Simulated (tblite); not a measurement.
Q: What does the GFN2-xTB structure of InChI=1S/C4H8ClFSi2/c1-2-7-4(6)8-3-5/h1,4H,3,7-8H2/t4-/m1/s1 look like in three dimensions?

A: 
```
atom  x, y, z in Å
C1    -2.0986    1.9831    0.8432
C2    -1.9170    0.8219    0.5888
Si3   -1.6684   -0.9725    0.2210
C4     0.1281   -1.3971    0.7806
F5     0.2556   -2.7957    0.7272
Si6    1.5938   -0.6689   -0.2127
C7     1.4536    1.2346   -0.1687
Cl8    1.4604    1.7744    1.5308
H9    -2.2429    3.0013    1.0677
H10   -2.6083   -1.7785    1.0045
H11   -1.7922   -1.2106   -1.2210
H12    0.2421   -1.1498    1.8422
H13    1.4998   -1.0917   -1.6140
H14    2.8634   -1.0723    0.3926
H15    0.5299    1.6067   -0.6047
H16    2.2932    1.7242   -0.6540
```

Any rigid rotation of these coordinates is as good. Atoms count from 1 in this order. The 4 C–Si bonds span 1.849 Å (C2–Si3, drawn single) to 1.929 Å (Si3–C4, drawn single), a spread of 0.080 Å. Of the pairs four or more bonds apart, C2···H15 is among the closest relative to their van der Waals radii: 2.83 Å, 98 % of the sum of Bondi's values. Si3 (SiH2 silicon) is tetrahedral (angles from 106.3° to 112.5°). Si6 (SiH2 silicon) is tetrahedral (angles from 107.7° to 111.8°).

Bonds between heavy atoms (Å): C1≡C2 1.203, C2–Si3 1.849, Si3–C4 1.929, C4–F5 1.405, C4–Si6 1.915, Si6–C7 1.909, C7–Cl8 1.783.

The geometry is computed with GFN2-xTB (gas phase).

Point group: C1 (no symmetry element, even within 0.4 Å). Its GFN2-xTB frequencies are all real (lowest 29 cm⁻¹). One conformer, not necessarily the lowest (C2–Si3–C4–F5 170°, Si3–C4–Si6–C7 59°, C4–Si6–C7–Cl8 58°). 3 starts were optimised and ended at 0.00, 0.76 and 2.22 kcal/mol (GFN2-xTB); the lowest of these is shown.

Wall-clock times with 16 atoms in the input: GFN2-xTB harmonic vibrations run, 1.3 s; GFN2-xTB geometry optimisation, 3.6 s. They ran on one thread of Arm Neoverse N1. Each time covers all that its run computed. The hosts were shared with other jobs.
